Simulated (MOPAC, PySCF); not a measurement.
C₄H₇N, SMILES `C#CN(C)C`, neutral singlet in the gas phase. 

Cartesian coordinates (Å):
```xyz
12

C      2.4343    -0.0390    -0.5955
C      1.2213     0.0000    -0.5088
N     -0.1177     0.0463    -0.4388
C     -0.8032    -1.2095    -0.1405
C     -0.7019     1.2352     0.1787
H      3.4955    -0.0667    -0.7198
H     -0.7401    -1.4768     0.9319
H     -1.8627    -1.1142    -0.4185
H     -0.3529    -2.0155    -0.7316
H     -0.6287     1.2127     1.2830
H     -0.1813     2.1264    -0.1909
H     -1.7626     1.3009    -0.1032
```
Charge 0, multiplicity 1.

All levels are single points at this geometry (PBE-D3(BJ)/def2-TZVP); Pople sets use spherical d functions. Orbital energies aren't observables, and empty levels follow the basis.

AM1 in MOPAC gives HOMO (eV) = -8.78.

Estimate the HOMO (eV) from each of these levels: PBE-D3(BJ)/def2-TZVP in PySCF; B3LYP/6-311+G** in PySCF; B3LYP/6-31G* in PySCF; BP86/6-31G* in PySCF; M06-2X/6-31G* in PySCF; PBE/6-31G* in PySCF; SVWN5/6-31G* in PySCF; HF/3-21G in PySCF; HF/6-31G* in PySCF; PM3 in MOPAC; PM6 in MOPAC; PM7 in MOPAC.


```csv
level,HOMO (eV)
PBE-D3(BJ)/def2-TZVP in PySCF,-4.82
B3LYP/6-311+G** in PySCF,-5.83
B3LYP/6-31G* in PySCF,-5.38
BP86/6-31G* in PySCF,-4.50
M06-2X/6-31G* in PySCF,-6.86
PBE/6-31G* in PySCF,-4.39
SVWN5/6-31G* in PySCF,-4.49
HF/3-21G in PySCF,-8.50
HF/6-31G* in PySCF,-8.55
PM3 in MOPAC,-8.53
PM6 in MOPAC,-8.33
PM7 in MOPAC,-8.46
```
